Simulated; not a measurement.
The mean radii <r> (bohr) of the occupied orbitals of an atom or ion are listed with their occupations. Method: Dirac Kohn-Sham, PBE, spin-unpolarised, spherical densities, point nucleus; computed with a radial shooting solver on a logarithmic mesh with Libxc functionals.

orbital     occ.      <r>
1s1/2          2  0.01216
2s1/2          2  0.05019
2p1/2          2  0.04021
2p3/2          4  0.05145
3s1/2          2   0.1309
3p1/2          2   0.1225
3p3/2          4   0.1424
3d3/2          4   0.1221
3d5/2          6   0.1279
4s1/2          2   0.2776
4p1/2          2   0.2741
4p3/2          4   0.3088
4d3/2          4   0.2997
4d5/2          6   0.3092
4f5/2    4.71429   0.2857
4f7/2    6.28571   0.2900

Name the element and its charge. Open shells, if any, are shared by 2j + 1.

Answer. Z = 99, einsteinium, charge +42: Es42+ in [Kr] 4d10 4f11. The 1s radius gives Z: for a bare nucleus <r> = (2 gamma + 1)/(2Z) with gamma = sqrt(1 - (Z/c)^2), 0.01203 bohr for Z = 99, and screening makes it slightly larger (0.01216 here). The occupations add up to 57, and the charge is Z minus that.

Cost: the calculation behind this took 0.15 s on one thread (processor not recorded).
